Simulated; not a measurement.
Reactions of CH10B2Si2, SMILES `B[Si](B)(C)[SiH3]`.

Isolated molecules relaxed with PBE0-D4/def2-TZVP; ΔE leaves out vibrations. CBS: MP2 limit from def2 TZ/QZ plus the TZ coupled-cluster correction, frozen cores. This one scheme is used for every species. DFT in def2-TZVPP. For Ge outer-core shells are correlated without core-valence functions, which leaves a few kJ/mol of doubt a bond. Scalar relativity is left out up to krypton. Each species was taken in one conformer, which may not be the lowest. Close contacts that the SMILES don't draw, and that count in the energies: H···B 1.31 Å in `B[Si](B)(C)[SiH3]`.

```json
{"reaction": "`B[Si](B)(C)[SiH3]` + `C[SiH2]CF` → `B[SiH](C)CF` + `B[SiH](C)[SiH3]`", "ωB97M-V (kcal/mol)": "12.7", "PBE-D4 (kcal/mol)": "22.6", "CCSD/CBS(def2) (kcal/mol)": "5.4", "r2SCAN-D4 (kcal/mol)": "18.2", "CCSD(T)/CBS(def2) (kcal/mol)": "10.7"}
{"reaction": "`B[Si](B)(C)[SiH3]` + `F[SiH2]F` → `B[Si](C)(F)[SiH3]` + `B[SiH2]F`", "ωB97M-V (kcal/mol)": "18.9", "PBE-D4 (kcal/mol)": "28.5", "CCSD/CBS(def2) (kcal/mol)": "12.0", "r2SCAN-D4 (kcal/mol)": "24.6", "CCSD(T)/CBS(def2) (kcal/mol)": "17.7"}
{"reaction": "`B[Si](B)(C)[SiH3]` + `CCN` → `BNCC` + `B[SiH](C)[SiH3]`", "ωB97M-V (kcal/mol)": "-32.2", "PBE-D4 (kcal/mol)": "-20.8", "CCSD/CBS(def2) (kcal/mol)": "-37.8", "r2SCAN-D4 (kcal/mol)": "-26.1", "CCSD(T)/CBS(def2) (kcal/mol)": "-33.0"}
{"reaction": "`B[Si](B)(C)[SiH3]` + `O[SiH3]` → `BO[SiH3]` + `B[SiH](C)[SiH3]`", "ωB97M-V (kcal/mol)": "-27.6", "PBE-D4 (kcal/mol)": "-14.8", "CCSD/CBS(def2) (kcal/mol)": "-33.8", "r2SCAN-D4 (kcal/mol)": "-21.0", "CCSD(T)/CBS(def2) (kcal/mol)": "-28.5"}
{"reaction": "`B[Si](B)(C)[SiH3]` + CH₃SH → `BSC` + `B[SiH](C)[SiH3]`", "ωB97M-V (kcal/mol)": "-19.7", "PBE-D4 (kcal/mol)": "-10.2", "CCSD/CBS(def2) (kcal/mol)": "-25.4", "r2SCAN-D4 (kcal/mol)": "-15.1", "CCSD(T)/CBS(def2) (kcal/mol)": "-21.0"}
{"reaction": "`B[Si](B)(C)[SiH3]` + `C1N[SiH2]1` → `BN1C[SiH2]1` + `B[SiH](C)[SiH3]`", "ωB97M-V (kcal/mol)": "-28.8", "PBE-D4 (kcal/mol)": "-17.2", "CCSD/CBS(def2) (kcal/mol)": "-34.7", "r2SCAN-D4 (kcal/mol)": "-22.6", "CCSD(T)/CBS(def2) (kcal/mol)": "-29.5"}
{"reaction": "`B[Si](B)(C)[SiH3]` + `S[CH2][GeH3]` → `BS[CH2][GeH3]` + `B[SiH](C)[SiH3]`", "ωB97M-V (kcal/mol)": "-19.8", "PBE-D4 (kcal/mol)": "-10.2", "CCSD/CBS(def2) (kcal/mol)": "-25.6", "r2SCAN-D4 (kcal/mol)": "-15.2", "CCSD(T)/CBS(def2) (kcal/mol)": "-21.3"}
{"reaction": "`B[Si](B)(C)[SiH3]` + `OC1CC1` → `BC1(O)CC1` + `B[SiH](C)[SiH3]`", "ωB97M-V (kcal/mol)": "-1.5", "PBE-D4 (kcal/mol)": "7.4", "CCSD/CBS(def2) (kcal/mol)": "-5.5", "r2SCAN-D4 (kcal/mol)": "3.1", "CCSD(T)/CBS(def2) (kcal/mol)": "-2.3"}
{"reaction": "`B[Si](B)(C)[SiH3]` + `CN[SiH2]F` → `BN(C)[SiH2]F` + `B[SiH](C)[SiH3]`", "ωB97M-V (kcal/mol)": "-26.8", "PBE-D4 (kcal/mol)": "-14.9", "CCSD/CBS(def2) (kcal/mol)": "-32.8", "r2SCAN-D4 (kcal/mol)": "-20.5", "CCSD(T)/CBS(def2) (kcal/mol)": "-28.2"}
{"reaction": "`B[Si](B)(C)[SiH3]` + `CO[SiH2]N` → `BN[SiH2]OC` + `B[SiH](C)[SiH3]`", "ωB97M-V (kcal/mol)": "-26.1", "PBE-D4 (kcal/mol)": "-14.2", "CCSD/CBS(def2) (kcal/mol)": "-32.2", "r2SCAN-D4 (kcal/mol)": "-19.8", "CCSD(T)/CBS(def2) (kcal/mol)": "-27.1"}
```

Largest T1 diagnostic: 0.014, for `BSC`.

Wall times of runs on species here (5 to 15 atoms): PBE-D4/def2-TZVPP single point (23 runs), 0.4 to 4 s each on 2 to 4 threads; PBE0-D4/def2-TZVPP single point (23 runs), 0.35 to 4.8 s each on 2 to 4 threads; B97M-V/def2-TZVPP single point (17 runs), 0.9 to 14 s each on 2 to 4 threads; wB97M-V/def2-TZVPP single point (23 runs), 1.1 to 18 s each on 2 to 4 threads; CCSD(T)/def2-TZVPP single point (23 runs), 1.4 s to 16 min each on 2 to 4 threads, plus one NVIDIA H100 GPU for 2 of the runs; PBE0-D4/def2-TZVP vibrational analysis (17 runs), 4.1 s to 3.7 min each on 2 to 4 threads. They ran on various AMD EPYC, Arm Neoverse and Intel Xeon processors (where recorded). Some hosts and some GPUs were shared with other jobs. The program was a development build.
